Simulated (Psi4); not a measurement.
dimethyl selenide (C$_{2}$H$_{6}$Se), singlet, at a GFN2-xTB geometry. Base run: M06-2X/aug-cc-pVDZ (Psi4).

Psi4 was given this input:
```
memory 2 GB

molecule {
0 1
C     1.42745564   -0.35252996    0.80410118
Se    0.01857231    0.17766848   -0.43947715
C    -1.49174355   -0.26246801    0.71714532
H     1.32047632   -1.40944573    1.03668694
H     2.38153568   -0.17314924    0.31701118
H     1.35160354    0.24752203    1.70786870
H    -1.46408325   -1.32353763    0.95374167
H    -2.40230747   -0.02556005    0.17451211
H    -1.43295603    0.33343014    1.62492343
}

set {
  basis aug-cc-pvdz
}

energy('m06-2x')
print_variables()
```

Variants of this job, named by their change:

```tsv
change	ΔE vs base (mEh)	basis functions	orbitals kept	dipole (D)	SCF cycles
base	0.000	136	136	1.65	8
s_tolerance = 1e-2 (with s_orthogonalization canonical)	10.231	136	120	1.70	8
s_tolerance = 1e-3 (with s_orthogonalization canonical)	…	136	…	…	8
puream = off	…	…	…	1.65	8
s_tolerance = 1e-5 (with s_orthogonalization canonical)	0.000	136	136	1.65	8
s_orthogonalization = partialcholesky	0.000	136	136	1.65	8
s_tolerance = 1e-4 (with s_orthogonalization canonical)	0.000	136	136	1.65	8
s_orthogonalization = symmetric	0.000	136	136	1.65	8
s_tolerance = 1e-6 (with s_orthogonalization canonical)	0.000	136	136	1.65	8
```

Task: What belongs in the gaps?

Result: 
- s_tolerance = 1e-3 (with s_orthogonalization canonical), ΔE vs base (mEh): 2.850
- s_tolerance = 1e-3 (with s_orthogonalization canonical), orbitals kept: 129
- s_tolerance = 1e-3 (with s_orthogonalization canonical), dipole (D): 1.67
- puream = off, ΔE vs base (mEh): -4.234
- puream = off, basis functions: 143
- puream = off, orbitals kept: 143
